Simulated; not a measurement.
Fl I, 114 electrons, occupied as [Rn] 5f14 6d10 7s2 7p2 (a chosen configuration; the ground configuration is not known).

Calculated with a radial shooting solver on a logarithmic mesh with Libxc functionals: Dirac Kohn-Sham, Wu-Cohen GGA, spin-unpolarised, spherical densities, point nucleus; open shells are shared between the two j in proportion to 2j + 1.

Energy parts (eV):
total: -1359432.05
kinetic: 2047709.04
electron-nucleus: -3867053.45
Hartree: 479796.10
exchange-correlation: -19883.74

Orbitals (lengths in bohr, moments of r in powers of bohr; <r^-3> diverges for s and p1/2):
orbital,occ.,eigenvalue (eV),<1/r>,<r^2>,<r>,<r^-3>
1s1/2,2,-202959.1,203.4,0.0001293,0.009361,-
2s1/2,2,-41635.48,54.76,0.001835,0.03849,-
2p1/2,2,-40315.62,54.23,0.001181,0.02983,-
2p3/2,4,-28207.77,29.37,0.002336,0.04370,79410
3s1/2,2,-11191.17,18.86,0.01225,0.1026,-
3p1/2,2,-10614.95,18.62,0.01074,0.09506,-
3p3/2,4,-7675.082,12.00,0.01675,0.1198,21780
3d3/2,4,-6888.783,11.90,0.01223,0.1020,3951
3d5/2,6,-6403.345,10.98,0.01373,0.1086,2584
4s1/2,2,-3225.097,7.927,0.05523,0.2206,-
4p1/2,2,-2955.250,7.762,0.05376,0.2167,-
4p3/2,4,-2112.663,5.520,0.07786,0.2616,6440
4d3/2,4,-1728.796,5.353,0.07364,0.2528,1147
4d5/2,6,-1596.890,5.025,0.08035,0.2644,721.9
4f5/2,6,-1093.775,4.815,0.06836,0.2435,197.6
4f7/2,8,-1054.745,4.692,0.07129,0.2489,178.2
5s1/2,2,-852.9350,3.642,0.2124,0.4354,-
5p1/2,2,-734.1349,3.507,0.2209,0.4430,-
5p3/2,4,-489.7007,2.642,0.3158,0.5304,1861
5d3/2,4,-327.1321,2.441,0.3535,0.5586,301.4
5d5/2,6,-293.3433,2.305,0.3860,0.5839,185.5
5f5/2,6,-100.5702,1.948,0.5158,0.6671,38.53
5f7/2,8,-93.2089,1.897,0.5407,0.6829,34.14
6s1/2,2,-162.9333,1.626,0.8639,0.8807,-
6p1/2,2,-119.7761,1.503,0.9849,0.9386,-
6p3/2,4,-66.6717,1.132,1.526,1.167,377.0
6d3/2,4,-19.3820,0.8751,2.546,1.489,40.19
6d5/2,6,-15.0766,0.8081,2.969,1.604,22.86
7s1/2,2,-15.5699,0.6022,5.255,2.160,-
7p1/2,0.666667,-6.6652,0.4788,8.306,2.688,-
7p3/2,1.33333,-2.4618,0.3192,18.37,3.957,22.98

The highest occupied level is 7p3/2 at -2.462 eV. Summed over all electrons, <r^2> = 94.17 bohr^2, which gives a Langevin (diamagnetic) susceptibility term of -74.6 x 10^-6 cm^3/mol. The density falls to 0.001 e/bohr^3 at r = 4.77 bohr.

Timing: the run behind this took 0.3 s of wall time on one thread (processor not recorded).
